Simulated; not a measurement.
The numbers below are computed, except where a source is named.
Tc3+, 40 electrons, occupied as [Kr] 4d4.

Code: a radial shooting solver on a logarithmic mesh with Libxc functionals. Model: scalar-relativistic Kohn-Sham, MS2 meta-GGA, spin-polarised, spherical densities, finite nucleus; open shells are filled with parallel spins first (spin-orbit coupling, left out, can overturn this in heavy ions); meta-GGA in the generalised Kohn-Sham scheme; Fermi nuclear charge, rms radius 4.4112 fm.

Energy parts (eV):
part                       energy
total                 -116566.798
kinetic                120368.760
electron-nucleus      -279710.436
Hartree                 46242.472
exchange-correlation    -3467.595

Orbitals (lengths in bohr, moments of r in powers of bohr; <r^-3> diverges for s and p1/2):
orbital  occ.  eigenvalue (eV)  <r^-3>
1s up       1        -20925.53       -
1s down     1        -20925.52       -
2s up       1        -3018.571       -
2s down     1        -3018.150       -
2p up       3        -2700.211    2766
2p down     3        -2699.845    2766
3s up       1        -555.4843       -
3s down     1        -555.3508       -
3p up       3        -450.0948   467.3
3p down     3        -449.8192   466.8
3d up       5        -281.4305   62.49
3d down     5        -280.8100   62.47
4s up       1        -106.4359       -
4s down     1        -103.3394       -
4p up       3         -77.6302   68.71
4p down     3         -74.0688   70.50
4d up       4         -36.4368   5.839
4d down     0         -32.1837   5.925
5s up       0         -27.9297       -
5p up       0         -21.4951   10.12

The highest occupied level is 4d up at -36.437 eV. Spin moment in Bohr magnetons: 4.

The calculation behind this needed 0.15 s of wall time on one thread (processor not recorded).
